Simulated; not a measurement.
Input:

Input:
```yaml
crystal:
  periodic: [false, false, false]
  atoms:
    - {symbol: Mg, position_ang: [-0.00000000, -0.00000000, -1.77413315]}
    - {symbol: Br, position_ang: [0.00000000, 0.00000000, 0.60827422]}
basis:
  gaussian:
    orbitals: def2-TZVPD
hamiltonian:
  xc: {name: BLYP}
magnetization: {spin_polarized: true, initial_magnetization: 1}
output: {forces: true}
```

Q: What final total energy does it print?

A: -2774.31355 Eh (BLYP/def2-TZVPD). The basis has 92 functions.
